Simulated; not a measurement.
Candidate structures and what became of them. C2H8GaN, drawn as C[N](C)[GaH2]. Multiplicity 1 throughout.

Start A:

```xyz
12

C     -0.4920     1.2507     0.1958
N     -0.1157    -0.0627     0.7075
C     -0.9349    -1.0378    -0.0166
Ga     1.7797    -0.3779     0.3075
H     -1.4395     1.2136    -0.3488
H     -0.6036     1.9545     1.0549
H      0.2978     1.6140    -0.5101
H     -1.9610    -0.6969    -0.1336
H     -0.8600    -2.0115     0.5161
H     -0.4529    -1.1224    -1.0270
H      2.1273    -1.6365    -0.6268
H      2.6549     0.9129    -0.1190
```
Charge 0, spin multiplicity 1.

The numbers are results of PBE0/def2-TZVP, restricted, not measurements.

|  | start | first stationary point | final structure | point group; torsions H5-C1-N2-Ga4, Ga4-N2-C3-H8, C1-N2-Ga4-H11 (°) | ΔE (kcal/mol) |
|---|---|---|---|---|---|
| A | force-field geometry of the drawing | minimum | same bonds | C2v; 120, 120, -180 | 0.0 |
| B | torsions set: H5-C1-N2-Ga4 = 60 deg, Ga4-N2-C3-H8 = 0 deg, C1-N2-Ga4-H11 = 120 deg | minimum | same bonds | C2v; 120, 0, 0 | 0.0 |
| C | torsions set: H5-C1-N2-Ga4 = -60 deg, Ga4-N2-C3-H8 = 120 deg, C1-N2-Ga4-H11 = 60 deg | minimum | same bonds | C2v; 0, 120, 0 | 0.0 |
| D | torsions set: H5-C1-N2-Ga4 = -120 deg, Ga4-N2-C3-H8 = 60 deg, C1-N2-Ga4-H11 = -120 deg | minimum | same bonds | C2v; -120, 0, -180 | 0.0 |
| E | torsions set: H5-C1-N2-Ga4 = -120 deg, Ga4-N2-C3-H8 = -120 deg, C1-N2-Ga4-H11 = -60 deg | minimum | same bonds | C2v; -120, -120, 180 | 0.0 |
| F | torsions set: H5-C1-N2-Ga4 = 60 deg, Ga4-N2-C3-H8 = -60 deg, C1-N2-Ga4-H11 = -120 deg | minimum | same bonds | C2v; 120, -120, 180 | 0.0 |

ΔE is the electronic energy of the final structure above the lowest one found. Bonds are judged by distance (1.2 times the sum of covalent radii, 1.32 for bridging hydrogen, 1.5 where pieces are held stiffly; atoms across a flat four-ring of two O, N, S or halogen bridges, and doubly bridged s-block atoms, are not joined). These are local relaxations, not a global search.
